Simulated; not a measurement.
Species: trans-1,3,3,3-tetrafluoropropene, C₃H₂F₄, charge 0, multiplicity 1. SMILES: F/C=C/C(F)(F)F
Structure (B3LYP-D3(BJ)/def2-TZVP minimum search):
```
C
C 1 1.3197
F 2 1.3360 1 121.33
H 2 1.0810 1 125.77 3 -180.00
H 1 1.0811 2 121.74 4 -180.00
C 1 1.4880 5 116.37 2 -180.00
F 6 1.3480 1 112.87 5 180.00
F 6 1.3505 7 107.24 1 122.95
F 6 1.3505 7 107.24 8 114.10
```
Charge 0, spin multiplicity 1.

Quantity: vertical ionisation energy (to the doublet state of charge +1; each state is the SCF solution reached for its spin), in eV. Valence correlation only, unless marked. Open shells are spin-unrestricted. No spin-orbit coupling. Non-relativistic. CBS marks a two-point X^-3 extrapolation of the correlation energy; Hartree-Fock from the larger set. The bracket is a focal-point correction in the basis named.

```tsv
level	program	vertical ionisation energy (eV)
HF/aug-cc-pVTZ	unnamed code	10.11
HF/aug-cc-pVQZ	unnamed code	10.10
SVWN5/def2-TZVPD	unnamed code	11.21
PBE/def2-TZVPD	unnamed code	10.90
```

Q: Estimate the value at RI-MP2/CBS(aug-cc-pVTZ,aug-cc-pVQZ)+[CCSD(T)-MP2]/aug-cc-pVTZ as computed with an electronic-structure code.

A: 11.48 eV
